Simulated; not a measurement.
Species: Np68+. Configuration: [Ar] 3d7.

Method: scalar-relativistic Kohn-Sham, PBE, spin-polarised, spherical densities, finite nucleus; open shells are filled with parallel spins first (spin-orbit coupling, left out, can overturn this in heavy ions); Fermi nuclear charge, rms radius 5.7436 fm; computed with a radial shooting solver on a logarithmic mesh with Libxc functionals.

Energy parts (Ry):
total: -48166.0298
kinetic: 58248.3873
electron-nucleus: -112051.1379
Hartree: 6228.0987
exchange-correlation: -591.3779

Orbitals (lengths in bohr, moments of r in powers of bohr):
orbital  occ.  eigenvalue (Ry)      <r>  <1/r>
1s up       1        -9108.155  0.01344  125.0
1s down     1        -9108.139  0.01344  125.0
2s up       1        -1994.960  0.05620  29.58
2s down     1        -1993.734  0.05618  29.60
2p up       3        -1713.544  0.05243  24.58
2p down     3        -1712.488  0.05240  24.59
3s up       1        -740.5825   0.1410  11.28
3s down     1        -739.0432   0.1412  11.26
3p up       3        -660.9988   0.1438  9.884
3p down     3        -659.5086   0.1440  9.869
3d up       5        -599.3080   0.1294  9.161
3d down     2        -597.4402   0.1296  9.151
4s up       0        -377.3499   0.2727  5.687
4s down     0        -376.7940   0.2730  5.679
4p up       0        -346.4983   0.2827  5.150
4p down     0        -345.9686   0.2830  5.143

The highest occupied level is 3d down at -8128.6 eV. The spin density at the nucleus is -212.4 e/bohr^3 (1s -28.6, 2s -533.7, 3s 349.9). For comparison, the ionisation energy in NIST's Atomic Spectra Database is 8130 eV (theoretical). In exact Kohn-Sham theory the highest level is minus the ionisation energy; the functional's error, spin-orbit coupling or QED terms that a run lacks, the filling of open shells and the uncertainty of a tabulated value can all part the two. Spin moment in Bohr magnetons: 3. Summed over all electrons, <r^2> = 0.3535 bohr^2, which gives a Langevin (diamagnetic) susceptibility term of -0.28 x 10^-6 cm^3/mol. The density falls to 0.001 e/bohr^3 at r = 0.49 bohr.

Timing: the calculation behind this needed 0.13 s on one thread (processor not recorded).
